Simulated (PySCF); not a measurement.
CH2Li2, SMILES [Li][CH2][Li]. Heavy atoms are numbered as in [CH2:1]([Li:4])[Li:5]. Hydrogens are named by the atom that carries them.

Geometry optimised at r2SCAN-D4/def2-TZVPD.

Computed with PBE0/def2-TZVPD run with PySCF.

Atomic charges (e), one atom of each kind:

```csv
atom,IAO,meta-Löwdin
C1 (CH2),-1.47,-1.27
H on C1,0.10,0.06
Li4,0.64,0.57
```
